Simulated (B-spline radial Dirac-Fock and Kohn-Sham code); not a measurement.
## Core-hole lifetimes of V³⁺

System: the V³⁺ ion in the configuration 1s2 2s2 2p6 3s2 3p6 3d2, inside a Watson sphere of charge -3 and radius 2 Å (a model of the Madelung potential; inside it an electron's potential energy is raised by 21.6 eV).

Input file task.json (cfg lists n, l and occupation; rrms is the nuclear radius in fm):

```json
{"items": [{
  "Z": 23,
  "q": 3,
  "cfg": [[1, 0, 2], [2, 0, 2], [2, 1, 6], [3, 0, 2], [3, 1, 6], [3, 2, 2]],
  "A": 51,
  "rrms": 3.6002,
  "watson": [-3, 2.0],
  "do": ["binding", "quiet", "decay"],
  "holes": ["K", "L1", "L2", "L3", "M1", "M2", "M3"]
}]}
```

Command: `python xray_run.py task.json out`

These are calculated numbers from a B-spline atomic structure program; the model is one-electron (LDA, Dirac) transition rates at Dirac-Fock energies.

Partial widths are in eV. Coster-Kronig decay leaves a hole in the same principal shell; its rates are the weakest part of the model, often 1.5 to 2.5 times too large and more for N holes. Holes without an open Auger channel, or with an unreliable SCF state, are not listed.

| hole | radiative | Auger | Coster-Kronig | total | fluorescence yield | lifetime (fs) |
| --- | --- | --- | --- | --- | --- | --- |
| K (1s) | 0.240 | 0.714 | 0 | 0.954 | 0.252 | 0.690 |
| L1 (2s) | 0.00162 | 0.222 | 3.51 | 3.74 | 0.000435 | 0.176 |
| L2 (2p1/2) | 0.000494 | 0.288 | 0 | 0.289 | 0.00171 | 2.28 |
| L3 (2p3/2) | 0.000494 | 0.291 | 0 | 0.292 | 0.00169 | 2.26 |
| M1 (3s) | 2.19e-05 | 0 | 0.00792 | 0.00794 | 0.00275 | 82.9 |
